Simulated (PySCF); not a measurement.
Sn, quintet (all electrons, no relativity).

The PySCF input:
```python
from pyscf import gto, scf, dft

mol = gto.Mole()
mol.atom = '''
    Sn    0.00000000    0.00000000    0.00000000
'''
mol.basis = 'sto-3g'
mol.spin = 4
mol.verbose = 4
mol.build()

mf = dft.UKS(mol)
mf.xc = 'm062x'
mf.kernel()
```

Problem. Give the total energy at the level M062X/STO-3G.

Solution. -5965.2576 Eh

Problem. Give the number of basis functions at the level M062X/STO-3G.

Solution. 27

These values belong to the 5s¹5p³ quintet, an excited state: the tin atom's ground state is a triplet (5s²5p²).
